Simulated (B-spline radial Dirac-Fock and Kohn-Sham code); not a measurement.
**Radiative decay of the L2 hole in Bk**

System: the free berkelium atom in the configuration [Rn] 5f11 (not the ground configuration).

These are calculated numbers from a radial B-spline solver; the model is independent-particle radiative and Coulomb Auger rates from relativistic LDA hole-state orbitals, with Dirac-Fock energies.

```
 line  multipole  energy (eV)  rate (s⁻¹)  share (%)
   Lη         E1      17817.4    1.77e+14       2.12
L2-M3         E2      19386.3    1.00e+13      0.120
  Lβ1         E1      20016.0    6.31e+15       75.3
  Lγ5         E1      22616.3    4.95e+13      0.590
L2-N3         E2      23116.8    3.15e+12     0.0376
  Lγ1         E1      23411.7    1.49e+15       17.7
L2-N6         E2            –    1.07e+13      0.128
L2-O1         E1      23966.2    1.35e+13      0.161
  Lγ6         E1      24234.9    3.13e+14       3.73
L2-P1         E1      24310.4    2.60e+12     0.0310
```

The listed lines hold 99.9 % of the radiative rate. A dash stands for an energy that rests on an unreliable hole state. The radiative width is 5.52 eV in the length form and 5.66 eV in the velocity form; the two differ because the transition energies are not eigenvalue differences of the potential that gave the orbitals.
